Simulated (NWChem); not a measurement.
System: AlH3SF2; SMILES of its parts S.[F][AlH][F]

```xyz
7

Al    -0.4916     0.7997     0.0000
H     -2.0549     0.9667     0.0000
F      0.3744     1.0583     1.4111
F      0.3744     1.0583    -1.4111
S     -0.0061    -1.7115     0.0000
H      0.9017    -1.5143     0.9841
H      0.9017    -1.5143    -0.9841
```
Atoms are numbered in this order, from 1.

Results from NWChem. All runs use the structure optimised with PBE0/def2-SVP. Total energies compare along this basis series because the functional is fixed.

| level | basis functions | energy (Ha) | highest occupied level (eV) | orbital gap (eV) | dipole (D) | relative time |
|---|---|---|---|---|---|---|
| TPSS/def2-SVP | 79 | -841.9607 | -7.52 | 6.31 | 3.65 | 1 |
| TPSS/def2-SVPD | 121 | -841.9915 | -7.75 | 6.15 | 3.59 | 3 |
| TPSS/def2-TZVP | 154 | -842.4437 | -7.66 | 5.97 | 3.63 | 5 |
| TPSS/def2-TZVPP | 188 | -842.4453 | -7.66 | 5.98 | 3.62 | 4 |

The last column is a rough cost ratio, cheapest run = 1.
